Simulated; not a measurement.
cis-Ti(OMe)2(fmdMe)2 (C₈H₂₀N₄O₂Ti). Charge 0, multiplicity 1. Geometry PBE-D4/def2-SVP; atoms count from 1.

```xyz
35

Ti   -0.325    0.489   -0.362
O     0.774    1.910   -0.174
C     2.047    2.297    0.226
H     1.997    3.198    0.882
H     2.683    2.563   -0.652
H     2.561    1.489    0.798
O    -1.641    1.284   -1.296
C    -1.957    2.559   -1.767
H    -1.130    3.278   -1.555
H    -2.888    2.942   -1.287
H    -2.132    2.540   -2.867
N     0.781   -0.507    1.395
C     1.849   -1.352    1.837
C    -0.316   -0.329    2.095
N    -1.286    0.344    1.466
C    -2.562    0.642    2.052
H     1.949   -2.254    1.187
H     1.708   -1.715    2.884
H     2.832   -0.830    1.792
H    -0.457   -0.730    3.133
H    -2.724    1.739    2.160
H    -2.667    0.187    3.064
H    -3.394    0.257    1.421
N     0.933   -0.551   -1.706
C     2.191   -0.442   -2.385
C     0.312   -1.705   -1.480
N    -0.783   -1.595   -0.749
C    -1.518   -2.713   -0.244
H     2.137    0.280   -3.230
H     2.524   -1.422   -2.799
H     2.995   -0.079   -1.706
H     0.702   -2.686   -1.859
H    -1.438   -2.779    0.867
H    -1.153   -3.681   -0.662
H    -2.602   -2.627   -0.479
```

Single mean-field runs in def2-TZVP are fitted with def2-universal-jkfit.

Estimate the Mulliken populations of the heavy atoms from the PBE0/def2-TZVP orbitals of the program.


| atom | charge (e) | d electrons |
| --- | --- | --- |
| Ti1 | 0.88 | 2.14 |
| O2 | -0.47 | – |
| C3 | -0.20 | – |
| O7 | -0.51 | – |
| C8 | -0.20 | – |
| N12 | -0.21 | – |
| C13 | -0.30 | – |
| C14 | 0.08 | – |
| N15 | -0.19 | – |
| C16 | -0.32 | – |
| N24 | -0.20 | – |
| C25 | -0.32 | – |
| C26 | 0.10 | – |
| N27 | -0.17 | – |
| C28 | -0.31 | – |
Mulliken values depend strongly on the basis.

And the Mayer bond orders between heavy atoms (over 0.3)?

Ti1–O2 1.08 (1.81 Å); Ti1–O7 1.06 (1.80 Å); Ti1–N12 0.44 (2.30 Å); Ti1–N15 0.64 (2.07 Å); Ti1–N24 0.59 (2.11 Å); Ti1–N27 0.59 (2.17 Å); O2–C3 0.99 (1.39 Å); O7–C8 0.98 (1.40 Å); N12–C13 0.98 (1.43 Å); N12–C14 1.50 (1.31 Å); C14–N15 1.34 (1.34 Å); N15–C16 0.97 (1.44 Å); N24–C25 0.98 (1.43 Å); N24–C26 1.39 (1.33 Å); C26–N27 1.45 (1.32 Å); N27–C28 0.98 (1.43 Å).
